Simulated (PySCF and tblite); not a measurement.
Results of a calculation; reference values are marked as such.
C₇H₅FO, numbered as in [O:1]=[c:2]1[cH:3][cH:4][cH:5][cH:6][c:7]([F:8])[cH:9]1.

Search: ETKDG and KDG, MMFF94s, GFN2-xTB, 45 starts; geometries at GFN2-xTB. Energies: PBE0-D3(BJ)/def2-SVP (IEF-PCM, methanol), with GFN2-xTB thermal terms (modes under about 100 cm⁻¹ blended into free rotors). Symmetry numbers and mirror images are counted. Conformers within 2.5 kcal/mol (GFN2-xTB free energy) were kept, 5 at most. GIAO shieldings: KT2/pcSseg-1 (IEF-PCM, methanol). Shifts are against TMS (¹H), TMS (¹³C) at the same level. Codes: tblite and PySCF.

(1) What shifts does this protocol give at 298.15 K under fast conformational exchange?

Shifts are unscaled: against experiment ¹³C can be off by 15 ppm or more and ¹H by 0.8 ppm.

Results:

(1) ¹H: 7.35 (H4, 1H), 7.27 (H5, 1H), 7.17 (H6, 1H), 7.01 (H3, 1H), 6.84 (H9, 1H) ppm. ¹³C: 172.4 (C2), 169.2 (C7), 145.1 (C3), 134.0 (C5), 132.1 (C4), 128.8 (C6), 125.2 (C9) ppm.

The run behind this (14 atoms in its input) took 28 s of wall time on one thread of Arm Neoverse V2. The host was shared with other jobs, which can slow a run.
